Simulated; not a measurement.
Ionisation ladder of thorium, from Th22+ to Th43+. Each ion is in the ground configuration listed by NIST, and IE = E(next ion) - E(this ion). Calculated with a radial shooting solver on a logarithmic mesh with Libxc functionals: Dirac Kohn-Sham, PBE, spin-unpolarised, spherical densities, point nucleus; open shells are shared between the two j in proportion to 2j + 1.

species           configuration  E (hartree)  IE, Delta-SCF (eV)  -e(HOMO) (eV)   HOMO  <r> HOMO (bohr)  IE, NIST (eV)    kind  error (eV)
Th22+                 [Xe] 4f14  -26360.1580              652.38         617.92  5p3/2            0.740            650  theory        +2.4
Th23+    [Kr] 4d10 4f14 5s2 5p5  -26336.1835              683.94         648.93  5p3/2            0.734            680  theory        +3.9
Th24+    [Kr] 4d10 4f14 5s2 5p4  -26311.0493              715.77         680.23  5p3/2            0.728            720  theory        -4.2
Th25+    [Kr] 4d10 4f14 5s2 5p3  -26284.7453              747.86         711.78  5p3/2            0.722            750  theory        -2.1
Th26+    [Kr] 4d10 4f14 5s2 5p2  -26257.2619              780.21         743.59  5p3/2            0.717            830  theory       -49.8
Th27+    [Kr] 4d10 4f14 5s2 5p1  -26228.5898              812.82         775.65  5p3/2            0.711            870  theory       -57.2
Th28+        [Kr] 4d10 4f14 5s2  -26198.7191              952.66         934.90  5s1/2            0.640            970  theory       -17.3
Th29+        [Kr] 4d10 4f14 5s1  -26163.7096              988.38         970.47  5s1/2            0.636           1010  theory       -21.6
Th30+            [Kr] 4d10 4f14  -26127.3875              1157.5         1122.9  4f7/2            0.355           1090  theory       +67.5
Th31+            [Kr] 4d10 4f13  -26084.8498              1218.4         1183.2  4f7/2            0.351           1160  theory       +58.4
Th32+            [Kr] 4d10 4f12  -26040.0741              1280.4         1244.5  4f7/2            0.347           1240  theory       +40.4
Th33+            [Kr] 4d10 4f11  -25993.0191              1343.6         1307.0  4f7/2            0.343           1310  theory       +33.6
Th34+            [Kr] 4d10 4f10  -25943.6442              1407.8         1370.5  4f7/2            0.339           1380  theory       +27.8
Th35+             [Kr] 4d10 4f9  -25891.9093              1473.1         1435.2  4f7/2            0.336           1460  theory       +13.1
Th36+             [Kr] 4d10 4f8  -25837.7745              1539.5         1500.9  4f7/2            0.332           1530  theory        +9.5
Th37+             [Kr] 4d10 4f7  -25781.2004              1606.9         1567.6  4f7/2            0.329           1600  theory        +6.9
Th38+             [Kr] 4d10 4f6  -25722.1482              1675.4         1635.5  4f7/2            0.325           1680  theory        -4.6
Th39+             [Kr] 4d10 4f5  -25660.5791              1744.9         1704.3  4f7/2            0.322           1760  theory       -15.1
Th40+             [Kr] 4d10 4f4  -25596.4550              1815.5         1774.2  4f7/2            0.319           1830  theory       -14.5
Th41+             [Kr] 4d10 4f3  -25529.7380              1887.0         1845.2  4f7/2            0.316           1910  theory       -23.0
Th42+             [Kr] 4d10 4f2  -25460.3907              1959.6         1917.1  4f7/2            0.313           1980  theory       -20.4
Th43+             [Kr] 4d10 4f1  -25388.3759              2033.2         1990.1  4f7/2            0.310           2060  theory       -26.8

Reference values: NIST Atomic Spectra Database (exp. = measured, semi-emp. = semi-empirical, theory = theoretical value adopted there). The ionisation energy per charge of the ion left behind rises most, in proportion, at Th30+ ([Kr] 4d10 4f14), from 32.946 to 37.339 eV. Spin polarisation and multiplet splitting are left out, so open shells lie too high by an amount that depends on their filling. Sharing an open shell by 2j + 1 raises it above the true ground level by a part of the spin-orbit splitting, which enters the differences from NIST.

Beside tabulated values, note that spin-unpolarised runs miss the spin-polarisation part of the exchange energy of open shells.

Cost: 23 timed runs behind this took 0.1 to 0.15 s of wall time each (median 0.12 s), on one thread (processor not recorded).
